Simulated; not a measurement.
Geometry (Å), basis def2-TZVP:
```xyz
5

C      1.30798    -0.11531    -0.13642
C      0.12161    -0.00590    -0.01562
O     -1.16888     0.18456     0.07224
H      2.35838    -0.21907    -0.23918
H     -1.58484    -0.53012     0.57349
```

Output of a run of the program:

```
Functional definition: HF
integrals: 0.02 GiB planned
736 factors; their error is unknown
mean field: 0.16 GiB planned
mean field evaluation 1: about -4126.7090 eV, gradient 3.0e1 eV
mean field evaluation 2: about -4128.4467 eV, gradient 1.2e1 eV
mean field evaluation 4: about -4128.7656 eV, gradient 1.5e0 eV
mean field evaluation 8: about -4128.7710 eV, gradient 1.3e-1 eV
mean field evaluation 16: about -4126.8026 eV, gradient 3.0e1 eV
mean field -4128.85267372 eV, -151.7325371224 hartree, gradient 2.2e-5 eV, S^2 0.000000; 0 other end points of the search recorded, 0 dependent functions left out
the calculation of the forces begins
reference -4128.85267372 eV, -151.7325371224 hartree; 11, 11 occupied and 94, 94 virtual orbitals, 736 factors
relax step   1: F+E_penalty+E_count = -4128.85267372 eV  Δ(F+E_penalty+E_count) = +0.000e0 eV  max|allowed force component| = 2.005e0 eV/Å  Δτ_max = 0.0000 Å  (38 SCF iters, accepted)
these checks for a lower state are left out or cut short: starts, cluster_reference, orbital_swaps, neighbouring_geometries, increment
integrals: 0.02 GiB planned
736 factors; their error is unknown
mean field: 0.16 GiB planned
mean field -4128.89284392 eV, -151.7340133500 hartree, gradient 2.7e-5 eV, S^2 0.000000; 0 other end points of the search recorded, 0 dependent functions left out
the calculation of the forces begins
reference -4128.89284392 eV, -151.7340133500 hartree; 11, 11 occupied and 94, 94 virtual orbitals, 736 factors
relax step   2: F+E_penalty+E_count = -4128.89284392 eV  Δ(F+E_penalty+E_count) = -4.017e-2 eV  max|allowed force component| = 4.625e-1 eV/Å  Δτ_max = 0.0247 Å  (34 SCF iters, accepted)
these checks for a lower state are left out or cut short: starts, cluster_reference, orbital_swaps, neighbouring_geometries, increment
integrals: 0.02 GiB planned
736 factors; their error is unknown
mean field: 0.16 GiB planned
mean field evaluation 32: about -4128.8945 eV, gradient 2.5e-5 eV
mean field -4128.89446477 eV, -151.7340729150 hartree, gradient 2.5e-5 eV, S^2 0.000000; 0 other end points of the search recorded, 0 dependent functions left out
the calculation of the forces begins
reference -4128.89446477 eV, -151.7340729150 hartree; 11, 11 occupied and 94, 94 virtual orbitals, 736 factors
relax step   3: F+E_penalty+E_count = -4128.89446477 eV  Δ(F+E_penalty+E_count) = -1.621e-3 eV  max|allowed force component| = 1.123e-1 eV/Å  Δτ_max = 0.0033 Å  (36 SCF iters, accepted)
these checks for a lower state are left out or cut short: starts, cluster_reference, orbital_swaps, neighbouring_geometries, increment
integrals: 0.02 GiB planned
736 factors; their error is unknown
mean field: 0.16 GiB planned
mean field -4128.89397241 eV, -151.7340548211 hartree, gradient 2.4e-5 eV, S^2 0.000000; 0 other end points of the search recorded, 0 dependent functions left out
the calculation of the forces begins
reference -4128.89397241 eV, -151.7340548211 hartree; 11, 11 occupied and 94, 94 virtual orbitals, 736 factors
relax step   4: F+E_penalty+E_count = -4128.89397241 eV  Δ(F+E_penalty+E_count) = +4.924e-4 eV  max|allowed force component| = 1.198e-1 eV/Å  Δτ_max = 0.0148 Å  (33 SCF iters, rejected (line search))
these checks for a lower state are left out or cut short: starts, cluster_reference, orbital_swaps, neighbouring_geometries, increment
integrals: 0.02 GiB planned
736 factors; their error is unknown
mean field: 0.16 GiB planned
mean field -4128.89507682 eV, -151.7340954076 hartree, gradient 2.5e-5 eV, S^2 0.000000; 0 other end points of the search recorded, 0 dependent functions left out
the calculation of the forces begins
reference -4128.89507682 eV, -151.7340954076 hartree; 11, 11 occupied and 94, 94 virtual orbitals, 736 factors
relax step   5: F+E_penalty+E_count = -4128.89507682 eV  Δ(F+E_penalty+E_count) = -6.121e-4 eV  max|allowed force component| = 2.624e-2 eV/Å  Δτ_max = 0.0072 Å  (35 SCF iters, accepted)
these checks for a lower state are left out or cut short: starts, cluster_reference, orbital_swaps, neighbouring_geometries, increment
integrals: 0.02 GiB planned
736 factors; their error is unknown
mean field: 0.16 GiB planned
mean field -4128.89519219 eV, -151.7340996474 hartree, gradient 2.5e-5 eV, S^2 0.000000; 0 other end points of the search recorded, 0 dependent functions left out
the calculation of the forces begins
reference -4128.89519219 eV, -151.7340996474 hartree; 11, 11 occupied and 94, 94 virtual orbitals, 736 factors
relax step   6: F+E_penalty+E_count = -4128.89519219 eV  Δ(F+E_penalty+E_count) = -1.154e-4 eV  max|allowed force component| = 1.679e-3 eV/Å  Δτ_max = 0.0036 Å  (35 SCF iters, accepted)
integrals: 0.02 GiB planned
736 factors; their error is unknown
mean field: 0.16 GiB planned
mean field evaluation 64: about -4128.8119 eV, gradient 2.4e-1 eV
mean field -4128.89519219 eV, -151.7340996474 hartree, gradient 2.5e-5 eV, S^2 0.000000; 1 other end points of the search recorded, 0 dependent functions left out
the calculation of the forces begins
reference -4128.89519219 eV, -151.7340996474 hartree; 11, 11 occupied and 94, 94 virtual orbitals, 736 factors
Total energy: -4128.89519219 eV, -151.7340996474 hartree
Atom 0 at     1.289961    -0.116945    -0.132578 Å, force    -0.000510    -0.000797     0.000566 eV/Å
Atom 1 at     0.123448     0.004376    -0.022174 Å, force     0.000859     0.000550    -0.000471 eV/Å
Atom 2 at    -1.156925     0.176273     0.075402 Å, force    -0.001455    -0.001679     0.001253 eV/Å
Atom 3 at     2.332865    -0.222954    -0.232781 Å, force     0.001318     0.000422    -0.000465 eV/Å
Atom 4 at    -1.555110    -0.526594     0.566642 Å, force    -0.000212     0.001504    -0.000883 eV/Å
Dipole moment:    -0.125257    -0.278912     0.189758 e Å
```

Q: Write an input that produces this run.

A: One answer among several that fit: 
Input:
```yaml
crystal:
  periodic: [false, false, false]
  atoms:
    - {symbol: C, position_ang: [1.30797626, -0.11530799, -0.13642293]}
    - {symbol: C, position_ang: [0.12161185, -0.00590488, -0.01561909]}
    - {symbol: O, position_ang: [-1.16888275, 0.18455828, 0.07224284]}
    - {symbol: H, position_ang: [2.35837514, -0.21907017, -0.23917863]}
    - {symbol: H, position_ang: [-1.58484181, -0.53011876, 0.57348801]}
basis:
  gaussian:
    orbitals: def2-TZVP
hamiltonian:
  xc: {name: HF}
relax: {f_tol: 0.003, max_steps: 100}
```
